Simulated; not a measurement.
Compare A (`C[C]1(F)[NH][AlH]1`) with its isomer B (`N/C=[CH]/[AlH][F]`).

Isolated molecules relaxed with PBE0-D4/def2-TZVP; ΔE leaves out vibrations. CBS: MP2 limit from def2 TZ/QZ plus the TZ coupled-cluster correction, frozen cores. DFT in def2-TZVPP. Each species was taken in one conformer, which may not be the lowest.

(1) Which isomer does CCSD(T)/CBS put lower? Give the gap. (Estimate.)

(2) Give E(B) − E(A) in kJ/mol with CCSD/def2-TZVPP, HF/def2-TZVPP, CCSD(T)/def2-TZVPP, PBE-D4, B2PLYP, ωB97M-V, r2SCAN-D4. (Estimate.)

Largest T1 diagnostic: 0.014.

## Answers

(1) The calculation gave: B, by 272.1 kJ/mol.

(2) The calculation gave: CCSD/def2-TZVPP -275.5, HF/def2-TZVPP -311.1, CCSD(T)/def2-TZVPP -270.7, PBE-D4 -252.4, B2PLYP -279.4, ωB97M-V -265.6, r2SCAN-D4 -266.4. None reverses the order clearly.

In def2-TZVPP, CCSD(T) changes the Hartree–Fock value by +40.4 kJ/mol (the triples alone add +4.8 kJ/mol) and MP2 changes it by +35.2 kJ/mol. From PBE to PBE0 (25 % exact exchange), in def2-TZVPP and without D4, E(B) − E(A) moves by −7.9 kJ/mol.

Wall-clock times of runs on species here (10 atoms): PBE-D4/def2-TZVPP single point (2 runs), 1.9 to 2.1 s each; PBE0-D4/def2-TZVP vibrational analysis, 1.8 min. They ran on 4 threads of Arm Neoverse V2. The hosts were shared, and the program was a development build.
